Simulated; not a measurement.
`O[C](F)(Cl)[ZnH]` + `BS` → `B[S][ZnH]` + `OC(F)Cl` at 500 K and 1 bar (ligand exchange at a Zn–C bond).

Computed with an electronic-structure code on PBE0-D4/def2-TZVP structures; ΔE is electronic, products minus reactants. CBS: MP2 limit from def2 TZ/QZ plus the TZ coupled-cluster correction, frozen cores. This one scheme is used for every species. Scalar relativity is left out up to krypton. Each species was taken in one conformer, which may not be the lowest.

| species | CCSD(T)/CBS energy (Eh) | H − E (kJ/mol) | S (J/(mol·K)) |
| --- | --- | --- | --- |
| `O[C](F)(Cl)[ZnH]` | -2452.34912 | 120.2 | 399.5 |
| `BS` | -424.38198 | 102.0 | 273.9 |
| `B[S][ZnH]` | -2202.78318 | 108.1 | 349.0 |
| `OC(F)Cl` | -673.99326 | 122.5 | 324.0 |

H − E and S are ideal-gas, rigid-rotor, harmonic terms from PBE0-D4/def2-TZVP, for one conformer and one mirror image of each species. 1 Eh = 2625.50 kJ/mol, R = 8.31446 J/(mol·K).

Question: By hand: ΔE, ΔH, ΔS and ΔG.

Answer: ΔE = (-2202.78318) + (-673.99326) − (-2452.34912) − (-424.38198) = -0.04534 Eh = -119.0 kJ/mol. Δ(H − E) = 108.1 + 122.5 − 120.2 − 102.0 = 8.4, so ΔH = -110.6 kJ/mol. ΔS = 349.0 + 324.0 − 399.5 − 273.9 = -0.4 J/(mol·K). ΔG = -110.6 − 500 × (-0.4)/1000 = -110.4 kJ/mol.

Question: By hand: the equilibrium constant, and the temperature at which ΔG would vanish if ΔH and ΔS stayed fixed.

Answer: log₁₀ K = −ΔG/(RT ln 10) = 11.5. ΔG = 0 at ΔH/ΔS = 276500 K, far beyond where these terms or the molecules hold.

The number of gas molecules stays the same, so ΔS is small and ΔH decides. A doubt of 5 kJ/mol in ΔE shifts log₁₀ K by 0.5 here. Other conformers and mirror images would add mixing entropy, several J/(mol·K) or more a flexible species. These are equilibria of isolated gas molecules and say nothing of rates. Largest T1 diagnostic: 0.017 (customary marks: 0.02 for closed shells, 0.045 for open ones).

Wall-clock times of runs on species here (5 to 7 atoms): PBE0-D4/def2-TZVP relaxation (4 runs), 4.1 to 45 s each; PBE0-D4/def2-TZVP vibrational analysis (4 runs), 8 s to 1.9 min each. They ran on 2 to 4 threads of various AMD EPYC and Arm Neoverse processors. The hosts were shared, and the program was a development build.
